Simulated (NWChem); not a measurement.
```json
[
 {"": "A", "SMILES": "[Se](Cl)OC", "formula": "CH3ClOSe", "geometry optimised at": "PBE0/def2-SVP"},
 {"": "B", "SMILES": "[C@H](CC)(Br)F", "formula": "C3H6BrF", "geometry optimised at": "PBE0/def2-SVP"},
 {"": "C", "SMILES": "C[SiH2][SiH2]F", "formula": "CH7FSi2", "geometry optimised at": "B3LYP/6-31G* (spherical d)"},
 {"": "D", "SMILES": "NB(O)C", "formula": "CH6BNO", "geometry optimised at": "PBE0/def2-SVP"}
]
```

Problem. Rank by vertical ionisation energy (ΔSCF), lowest first, as NWChem gives it at PBE/6-31G*. Flexible species stand in one conformer each, which need not be the lowest.

Solution. A (8.70 eV), D (9.46 eV), C (9.73 eV), B (10.03 eV)
